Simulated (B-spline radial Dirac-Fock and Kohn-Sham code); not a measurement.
## 3d3/2 emission of Cm⁶⁺

System: Cm⁶⁺, [Rn] 5f4.

Method: one-electron (LDA, Dirac) transition rates at Dirac-Fock energies. Computed with a B-spline atomic structure program.

| line | multipole | energy (eV) | width (meV) | share (%) |
| --- | --- | --- | --- | --- |
| Mζ2 | E1 | 2718.4 | 9.46 | 3.97 |
| M4-N3 | E1 | 3014.1 | 0.782 | 0.328 |
| Mβ | E1 | 3739.4 | 217 | 91.1 |
| M4-O2 | E1 | 3915.2 | 2.28 | 0.959 |
| M4-O3 | E1 | 3988.5 | 0.192 | 0.0805 |
| M4-P2 | E1 | 4211.5 | 0.488 | 0.205 |
| M4-O6 | E1 | 4234.0 | 7.83 | 3.29 |

The listed lines hold 99.9 % of the radiative rate. The radiative width is 0.238 eV in the length form and 0.240 eV in the velocity form; the two differ because the transition energies are not eigenvalue differences of the potential that gave the orbitals.
